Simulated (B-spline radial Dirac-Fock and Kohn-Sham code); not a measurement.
# No: input and output of one calculation

ΔSCF core binding energies without Breit or QED terms, calculated with a radial atomic solver. Keys: rel is the Hamiltonian (dirac, or spin-free x2c and nr, where L3 and M5 stand for the whole 2p and 3d shells), method is hf or an exchange,correlation pair (spin-unpolarised, also for the hole states), nuc the nuclear model, radius_factor scales its radius, rmax is the box in bohr, h the logarithmic mesh step, order the B-spline order, points the quadrature points per cell, c_factor scales the speed of light, and damp, ndamp, maxit and tol steer the iteration. The run stops when the commutator error falls below 10·tol·max(1, Z/10), or the numerical noise floor, and the energy has settled to about 1e-8 Ha; the virial ratio is −V/T.

Input (task.json):

```json
{"items": [{"Z": 102, "q": 0, "cfg": [[1, 0, 2], [2, 0, 2], [2, 1, 6], [3, 0, 2], [3, 1, 6], [3, 2, 10], [4, 0, 2], [4, 1, 6], [4, 2, 10], [4, 3, 14], [5, 0, 2], [5, 1, 6], [5, 2, 10], [5, 3, 14], [6, 0, 2], [6, 1, 6], [7, 0, 2]], "A": 259, "rrms": 5.8989, "do": "settings", "holes": ["K", "L3", "M5"],
  "settings": [{"rel": "dirac", "method": "hf", "nuc": "fermi", "radius_factor": 1.0, "rmax": 30.0, "h": 0.3, "order": 8, "points": 10, "c_factor": 1.0, "maxit": 60, "damp": 0.5, "ndamp": 3, "tol": 1e-08}]}]}
```

Command: `python xray2_run.py task.json out`

Ground-state iterations:

```
iter   energy (Ha)        error
   1   -36736.28658964  5.56e+00
   2   -36654.43491162  1.15e+00
   3   -36727.62737558  7.99e-01
   4   -36740.04719986  1.82e-01
   5   -36712.81176746  6.93e-01
   6   -36740.49136710  9.20e-02
   7   -36740.64085688  7.21e-02
   8   -36740.75847305  3.48e-02
   9   -36740.79730315  5.09e-03
  10   -36740.79893169  9.95e-04
  11   -36740.79901187  1.34e-04
  12   -36740.79901406  9.94e-06
  13   -36740.79901407  4.46e-06
  14   -36740.79901407  4.45e-07
```

The ground state converged in 14 iterations, with total energy -36740.79901 Ha, virial ratio 1.76629 and highest orbital energy -5.70 eV. ΔSCF binding energies: K (1s) 150269.4 eV, L3 (2p3/2) 21937.0 eV, M5 (3d5/2) 4757.5 eV.
